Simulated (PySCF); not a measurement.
**Levels of No⁷³⁺ from EOM-EA-GCCSD**

Reference: closed-shell No⁷⁴⁺, [Ar] 3d10; one electron is added. Calculated with PySCF 2.14, two-component X2C-1e with screened spin-orbit coupling, an uncontracted even-tempered set (17 s from 9.9 bohr⁻², ratio 2.6; 15 p from 13 bohr⁻², ratio 2.6; 10 d from 13 bohr⁻², ratio 2.6; 5 f from 13 bohr⁻², ratio 2.8); frozen [Ar]; the 94 highest virtual spinors dropped; of the others 70 kept and the rest restored at second order. No Breit or QED terms. Binding energies in eV.

```
level  Koopmans  second order  EOM-CCSD
4s1/2    6207.8        6209.5    6209.5
4p1/2    6027.9        6029.7    6029.7
4p3/2    5440.3        5441.7    5441.7
```

Electric-dipole lines between these computed levels:

```json
{"lower": "4s1/2", "upper": "4p1/2", "ΔE (eV)": "179.81", "vacuum wavelength (nm)": "6.895"}
{"lower": "4s1/2", "upper": "4p3/2", "ΔE (eV)": "767.83", "vacuum wavelength (nm)": "1.615"}
```

For comparison, the ionisation energy of No⁷³⁺ is 6210 ± 90 eV (theoretical estimate listed by NIST; NIST Atomic Spectra Database, ionization energies).

Timing: the PySCF run behind this took 22 s (wall time) on one thread of Arm Neoverse V1. The host was shared with other jobs. Work shared with other runs, such as the integrals, isn't counted.
